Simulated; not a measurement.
Consider the formal exchange of groups at the Si–C bond: `OC(F)([SiH3])S` + `CC=N` → `N=C[SiH3]` + `CC(O)(F)S`.

Isolated molecules relaxed with PBE0-D4/def2-TZVP; ΔE leaves out vibrations. CCSD(T)/CBS adds triple-zeta CCSD(T) − MP2 to the extrapolated MP2 energy (def2 sets, frozen cores). DFT in def2-TZVPP. One conformer a species, not always the lowest.

`OC(F)([SiH3])S`:

```xyz
10

O    -0.101    1.379    1.055
C    -0.405    0.248    0.352
F    -1.107   -0.639    1.158
Si    1.205   -0.591   -0.259
S    -1.495    0.703   -1.053
H    -0.920    1.847    1.271
H     2.034   -0.982    0.909
H     0.799   -1.791   -1.030
H     1.928    0.370   -1.123
H    -1.940   -0.543   -1.279
```

`CC=N`:

```xyz
8

C    -0.795   -0.001   -0.201
C     0.694   -0.108   -0.238
N     1.510    0.088    0.705
H    -1.251   -0.956   -0.482
H    -1.153    0.284    0.790
H    -1.141    0.738   -0.930
H     1.121   -0.392   -1.206
H     1.014    0.346    1.561
```

`N=C[SiH3]`:

Z-matrix (Å, degrees):
```
Si
C 1 1.889
H 1 1.488 2 108.9
H 1 1.481 2 109.8 3 -121.3
H 1 1.488 2 108.9 3 117.3
N 2 1.269 1 119.7 3 121.5
H 2 1.102 1 118.3 3 -58.6
H 6 1.023 2 111.5 1 180.0
```

`CC(O)(F)S`:

Cartesian coordinates in Å:
```
C -0.711 0.444 -0.808
C 0.239 -0.290 0.098
O 1.376 -0.596 -0.596
F -0.374 -1.455 0.523
S 0.717 0.656 1.601
H -0.933 -0.190 -1.670
H -1.633 0.670 -0.277
H -0.255 1.373 -1.147
H 1.994 -1.030 0.005
H -0.421 0.418 2.271
```

```
         level  ΔE (eV)
        r2SCAN    -0.07
CCSD/CBS(def2)    -0.13
```

Q: What does CCSD(T)/CBS give? (An estimate is asked.)

A: the program gave: -0.12 eV. The listed levels differ from it by 0.05, -0.01 eV.

Largest T1 diagnostic among the species: 0.013.

From PBE to PBE0 (25 % exact exchange), in def2-TZVPP and without D4, ΔE moves by −0.04 eV. In def2-TZVPP, CCSD(T) changes the Hartree–Fock value by +0.04 eV (the triples alone add +0.01 eV) and MP2 changes it by +0.05 eV.

CCSD(T)/CBS has its own doubt, a few kJ/mol and more with outer-core shells, so smaller differences from it don't rank the levels.

Wall-clock times of runs on species here (8 to 10 atoms): PBE0-D4/def2-TZVPP single point (4 runs), 1.1 to 2.5 s each on 2 to 4 threads; PBE0-D4/def2-TZVP relaxation (4 runs), 19 to 32 s each on 2 to 4 threads; PBE0-D4/def2-TZVP vibrational analysis (2 runs), 29 to 52 s each on 2 threads; CCSD(T)/def2-TZVPP single point (4 runs), 12 s to 2 min each on 2 to 4 threads. The processor was Arm Neoverse V2 (where recorded). Some hosts were shared, so the times are rough. The program was a development build.
